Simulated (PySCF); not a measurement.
Electron correlation in Rn (radon, neutral)

[Rn], closed-shell 1S. Computed with PySCF 2.14 in x2c-TZVPPall with one added diffuse shell each of s, p, d, f type (12s8p7d4f, 99 functions), with the spin-free X2C one-electron Hamiltonian (Gaussian nucleus). Frozen: [Xe] 4f14 5d10; 8 electrons correlated.

```csv
level,correlation energy (mhartree)
CCSD,-142.09
(T),-4.50
CCSD(T),-146.59
```

Diagnostics: T1 = 0.0044, D1 = 0.0088, largest double amplitude 0.027.

Cost of the coupled-cluster step: of the order of 1.7 core-seconds, for 8 correlated electrons.

Iterations:

```
CC2 = 0
CCSD nocc = 4, nmo = 60
frozen orbitals [0, 1, 2, 3, 4, 5, 6, 7, 8, 9, 10, 11, 12, 13, 14, 15, 16, 17, 18, 19, 20, 21, 22, 23, 24, 25, 26, 27, 28, 29, 30, 31, 32, 33, 34, 35, 36, 37, 38]
max_cycle = 100
direct = 0
conv_tol = 1e-08
conv_tol_normt = 1e-06
diis_space = 8
diis_start_cycle = 0
Init t2, MP2 energy = -23556.1802811621  E_corr(MP2) -0.128586693178609
Init E_corr(CCSD) = -0.128586693185761
cycle = 1  E_corr(CCSD) = -0.139157765244523  dE = -0.0105710721  norm(t1,t2) = 0.0237426
cycle = 2  E_corr(CCSD) = -0.141425234136653  dE = -0.00226746889  norm(t1,t2) = 0.00648444
cycle = 3  E_corr(CCSD) = -0.142075492418318  dE = -0.000650258282  norm(t1,t2) = 0.00214747
cycle = 4  E_corr(CCSD) = -0.142104448976262  dE = -2.89565579e-05  norm(t1,t2) = 0.000365912
cycle = 5  E_corr(CCSD) = -0.142088363597469  dE = 1.60853788e-05  norm(t1,t2) = 0.000109639
cycle = 6  E_corr(CCSD) = -0.142088588421541  dE = -2.24824072e-07  norm(t1,t2) = 1.30958e-05
cycle = 7  E_corr(CCSD) = -0.142088871254776  dE = -2.82833234e-07  norm(t1,t2) = 2.24489e-06
cycle = 8  E_corr(CCSD) = -0.142088849117008  dE = 2.21377671e-08  norm(t1,t2) = 4.99351e-07
cycle = 9  E_corr(CCSD) = -0.142088843148897  dE = 5.96811101e-09  norm(t1,t2) = 6.32451e-08
CCSD converged
E(CCSD) = -23556.19378331206  E_corr = -0.1420888431488974
CCSD(T) correction = -0.00449796570908164
```
